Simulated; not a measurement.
Spin states of Ge(Me)3Cl, started from a rough parent molecule geometry. Each multiplicity (1, 3) was relaxed separately from this start (or a copy with other small noise):

```xyz
14

C     -0.6530     1.7305    -0.4672
Ge     0.0032     0.0499     0.4056
C      1.8169    -0.4622    -0.3844
C     -1.2638    -1.3651     0.4397
Cl     0.4742     0.6342     2.4496
H     -0.8707     1.4892    -1.5367
H     -1.5219     2.0936    -0.0431
H      0.1289     2.5334    -0.4872
H      2.3228    -1.1243     0.2909
H      1.6875    -1.0246    -1.3155
H      2.4733     0.4076    -0.5709
H     -1.7962    -1.4544    -0.5545
H     -1.9787    -1.2049     1.1756
H     -0.8226    -2.3029     0.5980
```

Charge 0. Energies are electronic, without zero-point terms. Runs at multiplicity 5 are not shown (unconverged, doubtful or too high), so this orders the listed states alone. The multiplicity alone is fixed; the spatial state is the one that the search reached.

Results with PBE/def2-TZVP (unrestricted):

```tsv
state	ΔE (kcal/mol)	<S²>	point group	bonding	Hessian
singlet	0.0	0.00	C3v	same bonds, tetrahedral	minimum
triplet	78.8	2.01	Cs	complex of C2H6ClGe + CH3 (closest contact H···H 3.1 Å), [CH3].[CH3][Ge]([CH3])[Cl]	very flat minimum (lowest mode 19 cm⁻¹; its symmetry is not resolved)
```

- singlet: distances Ge2–C1 1.964 Å, Ge2–C3 1.964 Å, Ge2–C4 1.964 Å, Ge2–Cl5 2.205 Å; angles at Ge2 106, 106, 106, 113, 113, 113°.
- triplet: distances Ge2–C1 1.984 Å, Ge2–C4 1.984 Å, Ge2–Cl5 2.211 Å; angles at Ge2 106, 106, 112°.

triplet: On the way the run lingered on a plateau 16.3 kcal/mol above its end.
triplet: Which piece holds the spin is not read from the run.
triplet: Distances between the pieces and their soft modes are only loosely converged.
